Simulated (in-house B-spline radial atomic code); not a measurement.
Hs: [Rn] 5f13 6d6 7s2 9p1 (an excited or competing configuration)

Method: Dirac-Hartree-Fock, average of configuration, Fermi nucleus of rms radius 5.96664 fm. Calculated with an all-electron radial atomic-structure program (B-spline basis).

Screening seen three ways: the hydrogenic charge with the same mean radius, Z_r = [3n² - l(l+1)]/(2<r>), the one with the same energy, Z_e = n√(-2ε), and Slater's rules. Values are occupation-weighted means over j. An effective charge above Z reflects the relativistic contraction of the inner shells.

| shell | electrons | ε (eV) | <r> (bohr) | Z_r | Z_e | Slater |
| --- | --- | --- | --- | --- | --- | --- |
| 1s | 2 | -174500 | 0.01052 | 142.61 | 113.25 | 107.70 |
| 2s | 2 | -35067 | 0.04318 | 138.96 | 101.54 | 103.85 |
| 2p | 6 | -28132 | 0.04235 | 118.05 | 90.94 | 103.85 |
| 3s | 2 | -9409.5 | 0.1138 | 118.61 | 78.89 | 96.75 |
| 3p | 6 | -7498.1 | 0.1207 | 103.57 | 70.43 | 96.75 |
| 3d | 10 | -5812 | 0.1134 | 92.61 | 62.00 | 86.85 |
| 4s | 2 | -2692.4 | 0.2446 | 98.12 | 56.27 | 80.25 |
| 4p | 6 | -2054.8 | 0.2678 | 85.90 | 49.16 | 80.25 |
| 4d | 10 | -1428.7 | 0.2802 | 74.95 | 40.99 | 68.85 |
| 4f | 14 | -894.11 | 0.268 | 67.15 | 32.43 | 57.45 |
| 5s | 2 | -700.62 | 0.491 | 76.37 | 35.88 | 50.35 |
| 5p | 6 | -486 | 0.5554 | 65.72 | 29.88 | 50.35 |
| 5d | 10 | -262.58 | 0.6382 | 54.06 | 21.97 | 36.85 |
| 6s | 2 | -134.23 | 1.029 | 52.47 | 18.85 | 19.20 |
| 6p | 6 | -73.733 | 1.265 | 41.89 | 13.97 | 19.20 |
| 5f | 13 | -70.346 | 0.7886 | 39.95 | 11.37 | 25.80 |
| 6d | 6 | -18.718 | 1.871 | 27.26 | 7.04 | 7.25 |
| 7s | 2 | -17.058 | 2.623 | 28.02 | 7.84 | 4.75 |
| 9p | 1 | -0.87471 | 22.7 | 5.31 | 2.28 | 1.00 |

The least bound orbital is 9p3/2 at -0.8432 eV, and it is also the most diffuse (<r> = 23.5 bohr). The part-filled 5f shell lies below the filled 7s shell in orbital energy.

Spin-orbit splittings of the orbital energies (j = l + 1/2 above j = l - 1/2 when positive): 2p 8838 eV, 3p 2135 eV, 3d 379.1 eV, 4p 605.1 eV, 4d 102 eV, 4f 29.16 eV, 5p 166.4 eV, 5d 24.76 eV, 6p 34.21 eV, 5f 4.817 eV, 6d 2.14 eV, 9p 0.09459 eV.

For the 1s electron the small component carries 18.8 % of the norm, the zero-frequency Breit interaction raises the level by 914.8 eV, self-energy by 702.7 eV, and vacuum polarisation lowers it by 229.6 eV.

Time and hardware: the calculation behind this needed 6.6 s of wall time on one thread (processor not recorded).
